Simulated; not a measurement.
Reaction: H3BO3 (SMILES OB(O)O) + H+ → H4BO3+ (SMILES OB(O)[OH2+])
Each species at its own B3LYP-D3(BJ)/def2-TZVP minimum, one conformer. Boric acid is in a Cs conformer, which lies above its C3h ground conformer, so the proton affinity comes out higher than from the ground conformer.

Total energies in hartree. Open shells are spin-unrestricted; no spin-orbit coupling. Cores are frozen in correlated methods. No relativity.

```csv
species,HF/cc-pVTZ,CCSD(T)/cc-pVTZ,HF/cc-pVQZ,CCSD(T)/cc-pVQZ,CCSD(T)/cc-pVDZ,CCSDT(Q)/cc-pVDZ
"1: H3BO3 (boric acid, SMILES OB(O)O)",-251.29344,-252.14966,-251.31385,-252.23139,-251.87753,-251.87977
2: H4BO3+ (SMILES OB(O)[OH2+]),-251.60105,-252.45188,-251.62058,-252.53104,-252.18639,-252.18856
```

Q: Work out the proton affinity (electronic) of this Cs conformer of boric acid, positive where energy is released in kcal/mol: take Hartree-Fock from cc-pVQZ, extrapolate the CCSD(T) correlation energy as X^-3 (X = 3, 4), and add CCSDT(Q) - CCSD(T) in cc-pVDZ. 1 hartree = 627.51 kcal/mol.

A: 
Species 1: correlation (64·(-0.91754) - 27·(-0.85622))/37 = -0.96229; step -0.00224; E1 = -251.31385 + (-0.96229) + (-0.00224) = -252.27838
H+ has no electrons: E = 0
Species 2: correlation (64·(-0.91046) - 27·(-0.85083))/37 = -0.95397; step -0.00217; E2 = -251.62058 + (-0.95397) + (-0.00217) = -252.57672
+1·E1 -1·E2 = 0.29834 hartree = 187.2 kcal/mol.
